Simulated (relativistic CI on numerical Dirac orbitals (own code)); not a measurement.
Calculated at this level of theory: Dirac-Coulomb-Breit CI, KLI orbitals optimised for each configuration, QED by a radiative potential, unscaled Slater integrals (own radial code, finite nucleus).

The strongest absorption lines from the ground level of an ion, among the configurations computed and to levels below about 985 eV (vacuum wavelength in Å, gf): 23.367 (0.00088), 32.852 (3.4), 38.575 (1.3).

Task: Which ion is it?
A. Cn48+
B. Fm36+
C. Hs42+
D. Hs44+

Result: D. Hs44+ has 64 electrons and the ground level 4f14.5s2.5p2 3P_0; the strongest line goes to 4f14.5s2.5p.5d 3D°_1. The pattern of lines fixes the number of electrons, and along that sequence the line energies rise steadily with the charge (about as its square where n changes within one kind of shell, about linearly where n is kept but much faster in heavy ions where fine structure, which grows about as Z⁴, sets the gap, and irregularly where shells cross), which fixes Z. Configurations outside the model, such as inner-shell arrays, can give stronger lines. At this charge energies of transitions that change n are usually good to better than 1 %, and those within a shell (Δn = 0) to a few per cent.

LS names give the leading component of a level, which can be under half, so a name can repeat, a term be missing and a line seem to break the LS rules.

Timing: the run behind this took 0.95 s (wall time) on one thread (processor not recorded).
